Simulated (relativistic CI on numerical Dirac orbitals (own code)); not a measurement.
Radial Dirac CI calculation of Sg66+: levels, rates and radial parameters.

Command:

```sh
python run_levels.py task.json out
```

Input:

```
atom Sg  Z=106  charge=66  electrons=40
nucleus A=269  rms_radius_fm=5.9666
hamiltonian dirac-coulomb  breit=on  qed=on  c_scale=1
orbitals kli  potential=per-configuration
slater_scale 1
correlation none
mixing on
configurations
  [Kr] 4d4
  [Kr] 4d3 4f
  [Ar] 3d10 4s2 4p5 4d5
  [Kr] 4d2 4f2
  [Ar] 3d10 4s2 4p4 4d6
  [Ar] 3d10 4s2 4p5 4d4 4f
  [Ar] 3d10 4s 4p6 4d4 4f
  [Ar] 3d10 4p6 4d6
  [Kr] 4d2 4f 5s
  [Ar] 3d10 4s 4p5 4d6
  [Kr] 4d3 5p
  [Ar] 3d10 4s2 4p5 4d4 5s
  [Kr] 4d2 5s2
  [Kr] 4d3 5f
  [Kr] 4d2 5s 5p
  [Ar] 3d10 4p6 4d5 4f
  [Ar] 3d10 4s2 4p5 4d3 5s2
end
```

Hardware: one thread of Neoverse-V1, on a shared host. Rates were computed among at most 500 levels.

Task: How large is the problem, and how long does it take?

Result: 5926 determinants at the lowest M give 5926 levels; 122 SCF iterations in all; about 7.7 s of CPU and 0.28 GiB at the peak.
